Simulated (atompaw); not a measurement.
## Pseudopotential generation for Al: PAW (atompaw), LDA (PW92), non-relativistic.

atompaw 4.2.0.5 input, output lines left out:

```
Al 13
LDA-PW loggrid 1500 logderivrange -11 5 401
3 3 0 0 0 0
3 0 1.5
3 1 0
0 0 0
c
v
v
v
v
2
1.05 0.80 0.75 1.05
n
n
y
0.05
y
1.8
n
custom polynom gramschmidtortho besselshape
3 -0.5 troulliermartins
0.85
1.05
0.75
0.95
0.90
0.90
```

Calculated quality:

| Quantity | Value |
| --- | --- |
| Cutoffs needed | 200 Ry and 260 Ry (the cutoffs (Ry, on a coarse ladder) from which the occupation-weighted sum of valence levels, in a spherical-Bessel basis at the reference potential, stays within 10 and 1 mRy of its value at 400 Ry) |
| Ghost test | no extra level below or beside the all-electron valence levels (s, p, d, f tested) (spherical-Bessel basis up to 400 Ry, 20 bohr box) |
| Lowest eigenvalue of the overlap operator | 0.51 (p channel) |
| Overlap eigenvalues printed by atompaw (projector basis) | 0.851, 1.05, 10.9, 37.7, 3.66e+03, 5.85e+03 |
| Share of each valence orbital outside the PAW sphere | 2s 8 %, 3s 95 %, 2p 9 %, 3p 96 % |

Generation and tests took about 0.49 s on one core of a shared server CPU.
